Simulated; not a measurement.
Mn2+, configuration [Ne] 3s1 3p6 3d5 4d1 (not the ground configuration).

Calculated with a radial shooting solver on a logarithmic mesh with Libxc functionals: non-relativistic Kohn-Sham, PBEsol, spin-unpolarised, spherical densities, point nucleus.

Energy parts (eV):
part                      energy
total                 -31155.181
kinetic                31128.085
electron-nucleus      -73422.104
Hartree                12482.836
exchange-correlation   -1343.998

Orbitals (lengths in bohr, moments of r in powers of bohr):
[
 {"orbital": "1s", "occ.": "2", "eigenvalue (eV)": "-6401.362", "<1/r>": "24.50", "<r>": "0.06160"},
 {"orbital": "2s", "occ.": "2", "eigenvalue (eV)": "-763.5778", "<1/r>": "5.219", "<r>": "0.2826"},
 {"orbital": "2p", "occ.": "6", "eigenvalue (eV)": "-659.5286", "<1/r>": "5.171", "<r>": "0.2482"},
 {"orbital": "3s", "occ.": "1", "eigenvalue (eV)": "-113.6386", "<1/r>": "1.656", "<r>": "0.8512"},
 {"orbital": "3p", "occ.": "6", "eigenvalue (eV)": "-83.6166", "<1/r>": "1.540", "<r>": "0.8900"},
 {"orbital": "3d", "occ.": "5", "eigenvalue (eV)": "-35.0977", "<1/r>": "1.249", "<r>": "1.035"},
 {"orbital": "4s", "occ.": "0", "eigenvalue (eV)": "-23.5605", "<1/r>": "0.5409", "<r>": "2.449"},
 {"orbital": "4p", "occ.": "0", "eigenvalue (eV)": "-17.5153", "<1/r>": "0.4557", "<r>": "2.873"},
 {"orbital": "4d", "occ.": "1", "eigenvalue (eV)": "-9.8853", "<1/r>": "0.3154", "<r>": "4.102"},
 {"orbital": "4f", "occ.": "0", "eigenvalue (eV)": "-5.4226", "<1/r>": "0.1945", "<r>": "5.849"}
]

The highest occupied level is 4d at -9.885 eV. The configuration is held as typed, so some empty levels lie below it. Summed over all electrons, <r^2> = 32.86 bohr^2, which gives a Langevin (diamagnetic) susceptibility term of -26 x 10^-6 cm^3/mol. The electron density at the nucleus is 1.049e+04 e/bohr^3. Virial ratio -V/T = 2.00087. The density falls to 0.001 e/bohr^3 at r = 4.50 bohr.

Cost: the calculation behind this took 0.1 s (wall time) on one thread (processor not recorded).
